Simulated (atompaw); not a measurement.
## Zr (Z = 40): variants of one PAW (atompaw) potential

Base potential:

atompaw 4.2.0.5 input, output lines left out:

```
Zr 40
GGA-PBESOL scalarrelativistic loggrid 1500 logderivrange -2 5 176
5 5 4 0 0 0
5 1 0
4 2 2
0 0 0
c
c
c
c
v
c
c
c
v
c
v
3
3.00 2.20 2.70 1.85
y
3.8
n
y
0.3
n
y
0.45
n
y
-0.1
y
0.8
n
custom rrkj vanderbiltortho gaussian
4 0.5 ultrasoft
3.00
3.00
3.00
3.00
2.65
3.00
3.00
3.00
```

All-electron outer shells of the reference configuration (PBEsol, scalar-relativistic, ld1.x):

| shell | level (eV) | outermost node (bohr) | outermost maximum (bohr) |
| --- | --- | --- | --- |
| 4s | -54.46 | 0.55 | 1.08 |
| 4p | -32.43 | 0.56 | 1.17 |
| 5s | -4.46 | 1.47 | 3.15 |
| 4d | -3.61 | 0.58 | 1.61 |
| 5p | -1.45 | 1.70 | 4.10 |

Cutoffs, loose and tight: the cutoffs (Ry, on a coarse ladder) from which the occupation-weighted sum of valence levels, in a spherical-Bessel basis at the reference potential, stays within 10 and 1 mRy of its value at 400 Ry. They see the waves, projectors and local potential, not the compensation charge or the core. A dash means not determined.

A true bound ghost makes a file unfit for plane-wave use even where its test errors are small: the radial tests pick states by their node count and pass the ghost by.

| change | outcome | cutoff, loose | cutoff, tight | bound ghosts |
| --- | --- | --- | --- | --- |
| base | generated | 12 Ry | 15 Ry | p |
| wave 5s (bound): rc 3.00 bohr becomes 5s (bound): rc 2.10 bohr | failed: atompaw: The overlap operator has at least one negative eigenvalue! | – | – | – |
| wave 5p channel at 0.3 Ry: rc 3.00 bohr becomes 5p channel at 0.3 Ry: rc 2.08 bohr | failed: atompaw: The overlap operator has at least one negative eigenvalue! | – | – | – |
| wave 4f channel at -0.1 Ry: rc 3.00 bohr becomes 4f channel at 0.13 Ry: rc 3.00 bohr | generated | 12 Ry | 15 Ry | p |
| augmentation gaussian compensation charge, radius 2.20 bohr; PAW radius 3.00 bohr; waves and projectors: custom rrkj gramschmidtortho | generated | 12 Ry | 15 Ry | p |
| functional PBE | generated | 12 Ry | 15 Ry | p |
| all radii scaled by about 0.78 (s 2.34, p 2.34, d 2.06, f 2.34 bohr); local potential ultrasoft scheme with l = 4 at 0.5 Ry, radius 2.10 bohr; augmentation gaussian compensation charge, radius 1.72 bohr; PAW radius 2.34 bohr; waves and projectors: custom rrkj vanderbiltortho; core correction smooth core density matched at 1.44 bohr | failed: atompaw: The overlap operator has at least one negative eigenvalue! | – | – | – |
| local potential ultrasoft scheme with l = 4 at 0.5 Ry, radius 2.32 bohr | generated | 12 Ry | 15 Ry | p, s |
| core correction smooth core density matched at 2.74 bohr | generated | 12 Ry | 15 Ry | p |
| local potential bessel scheme, radius 2.70 bohr | generated | 12 Ry | 15 Ry | p |
| augmentation gaussian compensation charge, radius 2.12 bohr; PAW radius 3.00 bohr; waves and projectors: custom rrkj vanderbiltortho | generated | 12 Ry | 15 Ry | p |

Problem. What comes out with this change to the base: core [Ar] 3d10, valence charge 12; reference 4s2 4p6 4d1 5s0 5p0; waves now 4s (bound): rc 1.50 bohr; 5s (bound): rc 2.80 bohr; 4p (bound): rc 2.25 bohr; 5p (bound): rc 2.35 bohr; 4d (bound): rc 2.80 bohr; 4d channel at -1.1 Ry: rc 2.80 bohr; 4f channel at 0.35 Ry: rc 2.80 bohr; local potential ultrasoft scheme with l = 4 at 0.5 Ry, radius 2.60 bohr; core correction smooth core density matched at 2.05 bohr; augmentation gaussian compensation charge, radius 2.20 bohr; PAW radius 2.80 bohr; waves and projectors: custom rrkj vanderbiltortho?

Solution. outcome: generated; cutoff, loose: 18 Ry; cutoff, tight: 30 Ry; bound ghosts: none.

Time and hardware: 12 timed runs behind this (3 unconverged or failed) lasted 2.4 to 9.9 s of wall time each (median 7.5 s), on one thread (processor not recorded).
